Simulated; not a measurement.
Reactions of C₂H₈Si₂, SMILES `[SiH3]C=C[SiH3]`.

Gas-phase electronic energies from the program, PBE0-D4/def2-TZVP geometries. CCSD(T)/CBS adds triple-zeta CCSD(T) − MP2 to the extrapolated MP2 energy (def2 sets, frozen cores). This one scheme is used for every species. Double bonds are as drawn, so ΔE can hold a change between cis and trans. Functionals use def2-TZVPP. B3LYP here is the variant with VWN-RPA as its local correlation; programs differ in this. def2 core potentials past Kr. For Ge, Sn, Te outer-core shells are correlated without core-valence functions, which leaves a few kJ/mol of doubt a bond. Scalar relativity is left out up to krypton. One conformer a species, not always the lowest.

```
                                                                       reaction  CCSD(T)/CBS(def2) (eV)
       `[SiH3]/C=C/[SiH3]` + `C[S][Sn][OH]` → `C[S][Sn][O][SiH3]` + `C=C[SiH3]`                       ?
                `[SiH3]/C=C/[SiH3]` + `O=C(O)O` → `O=C(O)O[SiH3]` + `C=C[SiH3]`                   -0.86
         `[SiH3]/C=C/[SiH3]` + `N[SiH](N)O` → `N[Si](N)(O)[SiH3]` + `C=C[SiH3]`                    0.09
                        `[SiH3]/C=C/[SiH3]` + `NBF` → `NB(F)/C=C/[SiH3]` + SiH₄                   -0.17
                    `[SiH3]/C=C/[SiH3]` + silanol → `O[SiH2]/C=C/[SiH3]` + SiH₄                   -0.08
      `[SiH3]/C=C/[SiH3]` + `S[CH2][GeH3]` → `[SiH3]S[CH2][GeH3]` + `C=C[SiH3]`                       ?
`[SiH3]/C=C/[SiH3]` + `FC1(F)N[SiH2]1` → `FC1([SiH3])N[SiH2]1` + `F/C=C/[SiH3]`                    0.24
           `[SiH3]/C=C/[SiH3]` + `OB(O)[TeH]` → `OB(O)[Te][SiH3]` + `C=C[SiH3]`                   -0.72
                  `[SiH3]/C=C/[SiH3]` + `CC(F)S` → `CC(F)S[SiH3]` + `C=C[SiH3]`                   -0.54
        `[SiH3]/C=C/[SiH3]` + `OC([SiH3])S` → `[SiH3]OC([SiH3])S` + `C=C[SiH3]`                       ?
```

Task: Fill in the missing values. (An estimate is asked.)

Result: the program gave: `[SiH3]/C=C/[SiH3]` + `C[S][Sn][OH]` → `C[S][Sn][O][SiH3]` + `C=C[SiH3]`: -1.14 eV; `[SiH3]/C=C/[SiH3]` + `S[CH2][GeH3]` → `[SiH3]S[CH2][GeH3]` + `C=C[SiH3]`: -0.59 eV; `[SiH3]/C=C/[SiH3]` + `OC([SiH3])S` → `[SiH3]OC([SiH3])S` + `C=C[SiH3]`: -1.06 eV.

Largest T1 diagnostic: 0.016, for `C[S][Sn][OH]`.

Wall times of runs on species here (5 to 13 atoms): PBE0-D4/def2-TZVPP single point (24 runs), 0.45 to 8 s each on 2 to 4 threads, plus one NVIDIA H100 GPU for 2 of the runs; PBE0-D4/def2-TZVP relaxation (24 runs), 2 to 83 s each on 2 to 4 threads, plus one NVIDIA H100 GPU for 3 of the runs; CCSD(T)/def2-TZVPP single point (24 runs), 1 s to 6.6 min each on 2 to 4 threads, plus one NVIDIA H100 GPU for 3 of the runs; PBE0-D4/def2-TZVP vibrational analysis (19 runs), 9 s to 4.3 min each on 2 to 4 threads, plus one NVIDIA H100 GPU for one of the runs. They ran on various AMD EPYC, Arm Neoverse and Intel Xeon processors (where recorded). Some hosts and some GPUs were shared, so the times are rough. The program was a development build.
